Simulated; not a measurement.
Q: Valence configurations of Cf II (all share [Rn]). Method: Dirac Kohn-Sham, PBE, spin-unpolarised, spherical densities, point nucleus; open shells fill j = l - 1/2 first; computed with a radial shooting solver on a logarithmic mesh with Libxc functionals. Order these by energy: 5f10 6d1; 5f9 6d1 7s1; 5f10 7s0.5 7p0.5; 5f8.5 7p2.5; 5f8.5 7s2 7p0.5; 5f11; 5f9.5 7s1 7p0.5; 5f9.5 6d0.5 7s1; 5f10 7s1; 5f10 7p1.

A: From the lowest, in eV above it: 5f10 7s1 0.000; 5f11 1.359; 5f10 7s0.5 7p0.5 1.723; 5f9.5 6d0.5 7s1 1.732; 5f9.5 7s1 7p0.5 2.446; 5f10 6d1 2.635; 5f10 7p1 3.466; 5f9 6d1 7s1 4.115; 5f8.5 7s2 7p0.5 6.937; 5f8.5 7p2.5 16.182. NIST lists [Rn] 5f10 7s1 as the ground configuration; this level of theory agrees among the configurations tried. The energies are those of spherical spin-averaged densities, not of single terms.

Time and hardware: 10 timed runs behind this needed 0.26 to 0.47 s of wall time each (median 0.35 s), on one thread (processor not recorded).
